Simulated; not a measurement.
Ionisation ladder of gallium, from Ga XXIII to Ga XXXI. Each ion is in the ground configuration listed by NIST, and IE = E(next ion) - E(this ion), with E = 0 for the bare nucleus. Calculated with a radial shooting solver on a logarithmic mesh with Libxc functionals: Dirac Kohn-Sham, PBE, spin-unpolarised, spherical densities, point nucleus; open shells are shared between the two j in proportion to 2j + 1.

species    configuration  IE, Delta-SCF (eV)  -e(HOMO) (eV)   HOMO  IE, NIST (eV)       kind  error (eV)
Ga XXIII    [He] 2s2 2p5              2144.9         2072.8  2p3/2           2129  semi-emp.       +15.9
Ga XXIV     [He] 2s2 2p4              2270.8         2197.2  2p3/2           2258  semi-emp.       +12.8
Ga XXV      [He] 2s2 2p3              2398.8         2323.8  2p3/2           2391  semi-emp.        +7.8
Ga XXVI     [He] 2s2 2p2              2528.7         2452.5  2p3/2           2544  semi-emp.       -15.2
Ga XXVII    [He] 2s2 2p1              2660.1         2582.9  2p3/2           2683  semi-emp.       -22.9
Ga XXVIII       [He] 2s2              2874.2         2819.1  2s1/2           2868  semi-emp.        +6.2
Ga XXIX         [He] 2s1              2981.3         2928.7  2s1/2         2984.4     theory        -3.1
Ga XXX              [He]             12753.1        12516.1  1s1/2        12696.6     theory       +56.5
Ga XXXI              1s1             13197.5        12986.9  1s1/2        13239.5     theory       -42.0

Reference values: NIST Atomic Spectra Database (exp. = measured, semi-emp. = semi-empirical, theory = theoretical value adopted there). The ionisation energy per charge of the ion left behind rises most, in proportion, at Ga XXX ([He]), from 102.80 to 425.10 eV. Against the entries that are not theoretical the mean signed error is +0.1 % and the largest -0.9 %. Spin polarisation and multiplet splitting are left out, so open shells lie too high by an amount that depends on their filling. Sharing an open shell by 2j + 1 raises it above the true ground level by a part of the spin-orbit splitting, which enters the differences from NIST.

Beside tabulated values, note that spin-unpolarised runs miss the spin-polarisation part of the exchange energy of open shells.

Cost: 9 timed runs behind this took 0.01 to 0.06 s of wall time each (median 0.05 s), on one thread (processor not recorded).
